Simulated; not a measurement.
Eu, configuration [Xe] 4f7 6s2.

Method: Dirac Kohn-Sham, PBE, spin-unpolarised, spherical densities, finite nucleus; open shells fill j = l - 1/2 first; Fermi nuclear charge, rms radius 5.1115 fm; computed with a radial shooting solver on a logarithmic mesh with Libxc functionals.

Energy parts (eV):
| part | energy |
|---|---|
| total | -295283.18 |
| kinetic | 321029.39 |
| electron-nucleus | -724598.61 |
| Hartree | 114903.91 |
| exchange-correlation | -6617.87 |

Orbitals (lengths in bohr, moments of r in powers of bohr; r(max) is where P^2 peaks; r(90%) holds 90 % of the orbital's charge):
[
 {"orbital": "1s1/2", "occ.": "2", "eigenvalue (eV)": "-48312.90", "<r^2>": "0.0006793", "r(90%)": "0.0403", "r(max)": "0.01420", "small-component weight": "5.50e-02"},
 {"orbital": "2s1/2", "occ.": "2", "eigenvalue (eV)": "-7929.517", "<r^2>": "0.01062", "r(90%)": "0.147", "r(max)": "0.08072", "small-component weight": "1.21e-02"},
 {"orbital": "2p1/2", "occ.": "2", "eigenvalue (eV)": "-7523.197", "<r^2>": "0.007724", "r(90%)": "0.130", "r(max)": "0.06107", "small-component weight": "1.22e-02"},
 {"orbital": "2p3/2", "occ.": "4", "eigenvalue (eV)": "-6875.174", "<r^2>": "0.008963", "r(90%)": "0.139", "r(max)": "0.06680", "small-component weight": "1.13e-02"},
 {"orbital": "3s1/2", "occ.": "2", "eigenvalue (eV)": "-1744.540", "<r^2>": "0.07107", "r(90%)": "0.366", "r(max)": "0.2291", "small-component weight": "3.82e-03"},
 {"orbital": "3p1/2", "occ.": "2", "eigenvalue (eV)": "-1568.950", "<r^2>": "0.06632", "r(90%)": "0.359", "r(max)": "0.2162", "small-component weight": "3.76e-03"},
 {"orbital": "3p3/2", "occ.": "4", "eigenvalue (eV)": "-1436.855", "<r^2>": "0.07345", "r(90%)": "0.377", "r(max)": "0.2283", "small-component weight": "3.52e-03"},
 {"orbital": "3d3/2", "occ.": "4", "eigenvalue (eV)": "-1132.862", "<r^2>": "0.05886", "r(90%)": "0.349", "r(max)": "0.1818", "small-component weight": "3.40e-03"},
 {"orbital": "3d5/2", "occ.": "6", "eigenvalue (eV)": "-1104.119", "<r^2>": "0.06086", "r(90%)": "0.354", "r(max)": "0.1852", "small-component weight": "3.33e-03"},
 {"orbital": "4s1/2", "occ.": "2", "eigenvalue (eV)": "-346.1227", "<r^2>": "0.3619", "r(90%)": "0.814", "r(max)": "0.5278", "small-component weight": "1.20e-03"},
 {"orbital": "4p1/2", "occ.": "2", "eigenvalue (eV)": "-278.2855", "<r^2>": "0.3820", "r(90%)": "0.843", "r(max)": "0.5329", "small-component weight": "1.13e-03"},
 {"orbital": "4p3/2", "occ.": "4", "eigenvalue (eV)": "-249.1564", "<r^2>": "0.4214", "r(90%)": "0.885", "r(max)": "0.5588", "small-component weight": "1.05e-03"},
 {"orbital": "4d3/2", "occ.": "4", "eigenvalue (eV)": "-137.4742", "<r^2>": "0.4882", "r(90%)": "0.975", "r(max)": "0.5686", "small-component weight": "8.81e-04"},
 {"orbital": "4d5/2", "occ.": "6", "eigenvalue (eV)": "-132.2499", "<r^2>": "0.5041", "r(90%)": "0.991", "r(max)": "0.5771", "small-component weight": "8.59e-04"},
 {"orbital": "4f5/2", "occ.": "6", "eigenvalue (eV)": "-2.8759", "<r^2>": "1.330", "r(90%)": "1.71", "r(max)": "0.5904", "small-component weight": "4.68e-04"},
 {"orbital": "4f7/2", "occ.": "1", "eigenvalue (eV)": "-2.2639", "<r^2>": "1.416", "r(90%)": "1.76", "r(max)": "0.5956", "small-component weight": "4.56e-04"},
 {"orbital": "5s1/2", "occ.": "2", "eigenvalue (eV)": "-44.5147", "<r^2>": "2.153", "r(90%)": "2.00", "r(max)": "1.235", "small-component weight": "2.49e-04"},
 {"orbital": "5p1/2", "occ.": "2", "eigenvalue (eV)": "-26.3846", "<r^2>": "2.783", "r(90%)": "2.30", "r(max)": "1.352", "small-component weight": "1.94e-04"},
 {"orbital": "5p3/2", "occ.": "4", "eigenvalue (eV)": "-22.6005", "<r^2>": "3.155", "r(90%)": "2.45", "r(max)": "1.430", "small-component weight": "1.73e-04"},
 {"orbital": "6s1/2", "occ.": "2", "eigenvalue (eV)": "-3.6191", "<r^2>": "20.76", "r(90%)": "6.32", "r(max)": "3.628", "small-component weight": "2.47e-05"}
]

The highest occupied level is 4f7/2 at -2.264 eV. The electron density at the nucleus is 5.792e+05 e/bohr^3.

Timing: the calculation behind this took 0.21 s of wall time on one thread (processor not recorded).
